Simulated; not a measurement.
The numbers below are computed, except where a source is named.
Species: Sm IV. Configuration: [Xe] 4f5 (the NIST ground configuration). Code: a radial shooting solver on a logarithmic mesh with Libxc functionals. Model: Dirac Kohn-Sham, PW91, spin-unpolarised, spherical densities, point nucleus; open shells fill j = l - 1/2 first.

Normalised radial functions P(r) = r R(r) (large component), r in bohr:

r           4p3/2
0.002981   0.0119
0.003976   0.0202
0.005303   0.0339
0.007073   0.0562
0.009433   0.0914
0.01258    0.1448
0.01678    0.2216
0.02238    0.3233
0.03009    0.4441
0.04014    0.5467
0.05353    0.5743
0.0714     0.4449
0.09523    0.1012
0.127     -0.3982
0.1694    -0.8012
0.2259    -0.7410
0.3038    -0.0276
0.4051     0.9324
0.5404     1.4651
0.7207     1.2572
0.9613     0.6760
1.282      0.2266
1.71       0.0441
2.281      0.0044
3.066      0.0002
4.09       0.0000
5.455      0.0000
7.275      0.0000

4p3/2: eigenvalue -270.47 eV, 2 radial nodes at r = 0.101, 0.306 bohr, <r> = 0.621 bohr, 90 % of the charge inside 0.903 bohr.

The run behind this took 0.17 s of wall time on one thread (processor not recorded).
